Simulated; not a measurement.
Starting geometry of a relaxation: [Si4]+, start arrangement: butterfly.

```xyz
4

Si     0.0000     1.1362    -0.4886
Si     1.7043     0.0000     0.4886
Si     0.0000    -1.1362    -0.4886
Si    -1.7043     0.0000     0.4886
```
Charge +1, spin multiplicity 2.

Calculation: PBE-D3(BJ)/def2-TZVP, unrestricted.

After 8 energy evaluations the energy has fallen by 58.1 kJ/mol and the network of the start is kept, and the end is planar, 5 bonds (2 Si with 2 neighbours, 2 Si with 3 neighbours). The end point (D2h): minimum.

Final geometry:
```xyz
4

Si     0.0000     1.1439    -0.0001
Si     2.0907     0.0000     0.0001
Si     0.0000    -1.1439    -0.0001
Si    -2.0907     0.0000     0.0001
```

Another start of this set ends 36.62 kJ/mol lower at this level (planar, 4 bonds (4 Si with 2 neighbours); D2h). At the end point <S²> = 0.76. The multiplicity was held at 2; other spin states were not compared, and one may lie lower. Bonds are judged by distance (1.2 times the sum of covalent radii, 1.32 for bridging hydrogen, 1.5 where pieces are held stiffly; atoms across a flat four-ring of two O, N, S or halogen bridges, and doubly bridged s-block atoms, are not joined).
